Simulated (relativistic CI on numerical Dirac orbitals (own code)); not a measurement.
**Md⁹⁺: computed level list**

Method of calculation: Dirac-Coulomb-Breit CI, orbitals from a KLI potential per configuration, a model potential for QED, unscaled Slater integrals (own radial code, finite nucleus).

Configuration list (outside the closed core [Xe] 4f14 5d10): 5f6.6s2.6p6, 5f8.6s2.6p4, 5f8.6s.6p5, 5f8.6p6, 5f7.6s.6p6, 5f5.6s2.6p6.7s, 5f4.6s2.6p6.7s2, 5f5.6s2.6p6.8s. Levels of other configurations are missing.

| No. | Configuration | Term | J | E (cm⁻¹) | % | Next component (%) | Landé g | jj configuration (%) |
| --- | --- | --- | --- | --- | --- | --- | --- | --- |
| 1 | 5f8.6s2.6p4 | 9G | 8 | 0.0 | 54 | 35 7H | 1.427 | 5f5/2^5 5f7/2^3 6p3/2^2 (41) |
| 2 | 5f8.6s2.6p4 | 9F | 7 | 7701.4 | 34 | 25 9G | 1.472 | 5f5/2^5 5f7/2^3 6p3/2^2 (44) |
| 3 | 5f8.6s2.6p4 | 7F | 6 | 9056.5 | 36 | 20 5G | 1.414 | 5f7/2^2 6p3/2^2 (45) |
| 4 | 5f8.6s2.6p4 | 9F | 6 | 11489.2 | 35 | 31 7F | 1.508 | 5f5/2^5 5f7/2^3 6p3/2^2 (38) |
| 5 | 5f8.6s2.6p4 | 9F | 5 | 15088.6 | 34 | 16 7F | 1.554 | 5f5/2^5 5f7/2^3 6p3/2^2 (36) |
| 6 | 5f8.6s2.6p4 | 7G | 7 | 16950.7 | 30 | 20 9G | 1.377 | 5f5/2^5 5f7/2^3 6p3/2^2 (37) |
| 7 | 5f8.6s2.6p4 | 9D | 4 | 17166.7 | 22 | 16 5D | 1.611 | 5f5/2^5 5f7/2^3 6p3/2^2 (35) |
| 8 | 5f8.6s2.6p4 | 9D | 3 | 19834.7 | 34 | 21 7P | 1.845 | 5f5/2^5 5f7/2^3 6p3/2^2 (34) |
| 9 | 5f8.6s2.6p4 | 9F | 4 | 19965.5 | 18 | 18 7F | 1.463 | 5f7/2^2 6p3/2^2 (38) |
| 10 | 5f8.6s2.6p4 | 7F | 5 | 21338.8 | 24 | 17 7D | 1.446 | 5f5/2^5 5f7/2^3 6p3/2^2 (52) |
| 11 | 5f8.6s2.6p4 | 9D | 2 | 21478.8 | 41 | 31 7P | 2.332 | 5f5/2^4 5f7/2^4 6p3/2^2 (35) |
| 12 | 5f8.6s2.6p4 | 7F | 3 | 25508.7 | 21 | 20 9F | 1.554 | 5f5/2^5 5f7/2^3 6p3/2^2 (38) |
| 13 | 5f8.6s2.6p4 | 5F | 5 | 25942.9 | 29 | 23 7F | 1.411 | 5f5/2^5 5f7/2^3 6p3/2^2 (43) |
| 14 | 5f8.6s2.6p4 | 7D | 2 | 29013.5 | 23 | 19 7F | 1.706 | 5f5/2^4 5f7/2^4 6p3/2^2 (31) |
| 15 | 5f8.6s2.6p4 | 5F | 4 | 31375.7 | 23 | 18 7F | 1.455 | 5f5/2^5 5f7/2^3 6p3/2^2 (44) |
| 16 | 5f8.6s2.6p4 | 7D | 1 | 31714.9 | 35 | 17 9F | 2.505 | 5f5/2^5 5f7/2^3 6p3/2^2 (40) |
| 17 | 5f8.6s2.6p4 | 5G | 6 | 32001.5 | 25 | 24 7F | 1.362 | 5f7/2^2 6p3/2^2 (45) |
| 18 | 5f6.6s2.6p6 | 5D | 0 | 33093.3 | 21 | 20 5f8.6s2.6p4 5D |  | 5f5/2^6 (40) |
| 19 | 5f8.6s2.6p4 | 5I | 8 | 33162.4 | 24 | 16 7H | 1.225 | 5f7/2^2 6p3/2^2 (56) |
| 20 | 5f8.6s2.6p4 | 5F | 3 | 33336.7 | 21 | 16 7G | 1.258 | 5f5/2^5 5f7/2^3 6p3/2^2 (51) |
| 21 | 5f8.6s2.6p4 | 7H | 6 | 34023.6 | 20 | 19 7G | 1.347 | 5f5/2^5 5f7/2^3 6p3/2^2 (37) |
| 22 | 5f8.6s2.6p4 | 5D | 4 | 35398.8 | 18 | 13 3F | 1.330 | 5f7/2^2 6p3/2^2 (46) |
| 23 | 5f8.6s2.6p4 | 5F | 5 | 35921.5 | 20 | 14 7D | 1.361 | 5f7/2^2 6p3/2^2 (45) |
| 24 | 5f8.6s2.6p4 | 7M | 12 | 36481.4 | 53 | 36 5N | 1.199 | 5f5/2^5 5f7/2^3 6p3/2^2 (64) |
| 25 | 5f8.6s2.6p4 | 7G | 7 | 37860.3 | 13 | 12 5I | 1.211 | 5f5/2^5 5f7/2^3 6p3/2^2 (37) |
| 26 | 5f8.6s2.6p4 | 5F | 2 | 38150.9 | 21 | 13 3F | 1.044 | 5f5/2^5 5f7/2^3 6p3/2^2 (40) |
| 27 | 5f8.6s2.6p4 | 7F | 6 | 38682.0 | 19 | 12 3H | 1.200 | 5f7/2^2 6p3/2^2 (41) |
| 28 | 5f8.6s2.6p4 | 7F | 2 | 40803.0 | 16 | 14 5D | 1.398 | 5f7/2^2 6p3/2^2 (34) |
| 29 | 5f8.6s2.6p4 | 7F | 6 | 40947.3 | 25 | 19 5G | 1.334 | 5f5/2^5 5f7/2^3 6p3/2^2 (46) |
| 30 | 5f8.6s2.6p4 | 5K | 9 | 41338.3 | 26 | 23 7I | 1.195 | 5f5/2^5 5f7/2^3 6p3/2^2 (87) |
| 31 | 5f8.6s2.6p4 | 5G | 3 | 41493.7 | 16 | 11 3F | 1.216 | 5f5/2^5 5f7/2^3 6p3/2^2 (32) |
| 32 | 5f8.6s2.6p4 | 7F | 1 | 41998.0 | 29 | 17 5D | 1.416 | 5f5/2^5 5f7/2^3 6p3/2^2 (36) |
| 33 | 5f8.6s2.6p4 | 5D | 4 | 42224.3 | 11 | 10 5G | 1.148 | 5f7/2^2 6p3/2^2 (36) |
| 34 | 5f8.6s2.6p4 | 7F | 6 | 42638.1 | 20 | 12 7H | 1.252 | 5f5/2^5 5f7/2^3 6p3/2^2 (42) |
| 35 | 5f8.6s2.6p4 | 7M | 11 | 42958.6 | 37 | 19 7L | 1.184 | 5f5/2^5 5f7/2^3 6p3/2^2 (50) |
| 36 | 5f8.6s2.6p4 | 5D | 4 | 43042.8 | 13 | 11 5F | 1.302 | 5f7/2^2 6p3/2^2 (39) |
| 37 | 5f8.6s2.6p4 | 5I | 5 | 43099.9 | 11 | 9 5H | 1.100 | 5f5/2^5 5f7/2^3 6p3/2^2 (48) |
| 38 | 5f8.6s2.6p4 | 5L | 10 | 43686.1 | 23 | 17 7K | 1.179 | 5f5/2^5 5f7/2^3 6p3/2^2 (66) |
| 39 | 5f8.6s2.6p4 | 5G | 5 | 44060.0 | 19 | 15 7G | 1.231 | 5f5/2^5 5f7/2^3 6p3/2^2 (52) |
| 40 | 5f8.6s2.6p4 | 5I | 7 | 44093.9 | 17 | 15 7H | 1.168 | 5f5/2^5 5f7/2^3 6p3/2^2 (66) |
| 41 | 5f8.6s2.6p4 | 5F | 1 | 44783.6 | 26 | 20 7G | 0.630 | 5f5/2^5 5f7/2^3 6p3/2^2 (51) |
| 42 | 5f8.6s2.6p4 | 7F | 0 | 44846.0 | 46 | 30 5D |  | 5f5/2^5 5f7/2^3 6p3/2^2 (43) |
| 43 | 5f8.6s2.6p4 | 5G | 2 | 44850.5 | 21 | 13 3F | 0.854 | 5f5/2^5 5f7/2^3 6p3/2^2 (42) |
| 44 | 5f8.6s2.6p4 | 5H | 7 | 45681.8 | 23 | 13 5I | 1.209 | 5f5/2^5 5f7/2^3 6p3/2^2 (73) |
| 45 | 5f8.6s2.6p4 | 5D | 4 | 45806.7 | 14 | 11 3F | 1.247 | 5f7/2^2 6p3/2^2 (36) |
| 46 | 5f8.6s2.6p4 | 5I | 8 | 45869.1 | 20 | 15 5K | 1.161 | 5f5/2^5 5f7/2^3 6p3/2^2 (69) |
| 47 | 5f8.6s2.6p4 | 7F | 3 | 46141.5 | 18 | 18 5F | 1.310 | 5f5/2^5 5f7/2^3 6p3/2^2 (55) |
| 48 | 5f8.6s2.6p4 | 5I | 4 | 46710.5 | 14 | 10 7K | 1.078 | 5f5/2^5 5f7/2^3 6p3/2^2 (62) |
| 49 | 5f8.6s2.6p4 | 5K | 9 | 46714.8 | 32 | 18 7K | 1.167 | 5f5/2^5 5f7/2^3 6p3/2^2 (61) |
| 50 | 5f8.6s2.6p4 | 5K | 8 | 47817.3 | 23 | 21 7K | 1.156 | 5f5/2^5 5f7/2^3 6p3/2^2 (55) |
| 51 | 5f8.6s2.6p4 | 7F | 3 | 47880.2 | 15 | 14 5F | 1.266 | 5f5/2^5 5f7/2^3 6p3/2^2 (50) |
| 52 | 5f8.6s2.6p4 | 7G | 5 | 48488.2 | 16 | 12 5F | 1.205 | 5f5/2^5 5f7/2^3 6p3/2^2 (43) |
| 53 | 5f8.6s2.6p4 | 7F | 1 | 48603.3 | 29 | 19 5D | 1.104 | 5f5/2^5 5f7/2^3 6p3/2^2 (34) |
| 54 | 5f8.6s2.6p4 | 7F | 2 | 48835.8 | 20 | 16 5F | 1.089 | 5f5/2^5 5f7/2^3 6p3/2^2 (47) |
| 55 | 5f8.6s2.6p4 | 5L | 10 | 49585.3 | 35 | 21 7K | 1.169 | 5f5/2^5 5f7/2^3 6p3/2^2 (79) |
| 56 | 5f8.6s2.6p4 | 5D | 4 | 49752.0 | 19 | 15 5G | 1.296 | 5f5/2^5 5f7/2^3 6p3/2^2 (32) |
| 57 | 5f8.6s2.6p4 | 7I | 9 | 49884.8 | 24 | 19 5K | 1.192 | 5f5/2^4 5f7/2^4 6p3/2^2 (60) |
| 58 | 5f8.6s2.6p4 | 7F | 5 | 50119.2 | 27 | 14 5G | 1.336 | 5f5/2^5 5f7/2^3 6p3/2^2 (57) |
| 59 | 5f8.6s2.6p4 | 7K | 6 | 50299.1 | 22 | 12 5I | 1.118 | 5f5/2^5 5f7/2^3 6p3/2^2 (48) |
| 60 | 5f8.6s2.6p4 | 7G | 7 | 50352.9 | 18 | 17 5H | 1.224 | 5f5/2^5 5f7/2^3 6p3/2^2 (62) |
| 61 | 5f8.6s2.6p4 | 5I | 8 | 50835.3 | 24 | 16 7H | 1.202 | 5f5/2^5 5f7/2^3 6p3/2^2 (58) |
| 62 | 5f8.6s2.6p4 | 7G | 6 | 51513.0 | 19 | 14 7F | 1.260 | 5f5/2^5 5f7/2^3 6p3/2^2 (57) |
| 63 | 5f8.6s2.6p4 | 7F | 3 | 51736.6 | 13 | 12 5D | 1.358 | 5f7/2^2 6p3/2^2 (31) |
| 64 | 5f8.6s2.6p4 | 5G | 5 | 51749.7 | 14 | 12 5H | 1.188 | 5f5/2^5 5f7/2^3 6p3/2^2 (64) |
| 65 | 5f8.6s2.6p4 | 5M | 11 | 52046.0 | 39 | 37 7L | 1.187 | 5f5/2^5 5f7/2^3 6p3/2^2 (72) |
| 66 | 5f8.6s2.6p4 | 5D | 4 | 52074.0 | 17 | 11 5H | 1.160 | 5f5/2^5 5f7/2^3 6p3/2^2 (50) |
| 67 | 5f8.6s2.6p4 | 5G | 2 | 52161.9 | 15 | 13 7F | 1.132 | 5f5/2^5 5f7/2^3 6p3/2^2 (32) |
| 68 | 5f8.6s2.6p4 | 5P | 3 | 52880.9 | 15 | 12 5G | 1.379 | 5f5/2^4 5f7/2^4 6p3/2^2 (44) |
| 69 | 5f8.6s2.6p4 | 5L | 10 | 52928.6 | 34 | 27 7K | 1.188 | 5f5/2^4 5f7/2^4 6p3/2^2 (54) |
| 70 | 5f8.6s2.6p4 | 7F | 4 | 52957.6 | 16 | 13 7D | 1.313 | 5f5/2^5 5f7/2^3 6p3/2^2 (58) |

Energies count from the lowest computed level. Filled j subshells are mostly left out of the jj labels.

The mean weight of the leading LS term, summed over parents, in these 70 levels is 24 %, and that of the leading jj configuration (from the same eigenvectors) 48 %, so jj coupling describes them better and the LS labels are nominal.

At this charge transitions that keep the count of f electrons are usually good to a few per cent. Terms inside the open d or f shell come out 10 to 20 % too wide with unscaled integrals. Levels and lines within the n = 5 or 6 shells can be off by up to 10 % or somewhat more, and those that change n by about 2 %, since core polarisation is missing. Levels that differ in their count of f electrons can be misplaced by several ten thousand cm⁻¹, since the correlation energy of f electrons is missing or only estimated; rates across such gaps can be off by orders of magnitude. The computed lowest level isn't the tabulated ground level, which NIST ASD gives as 5f6 7F0; for such ions that label comes from theory and may be the wrong one.

LS names give the leading component of a level, which can be under half, so a name can repeat, a term be missing and a line seem to break the LS rules.

Time and hardware: the calculation behind this took 20 s (wall time) on one thread (processor not recorded).
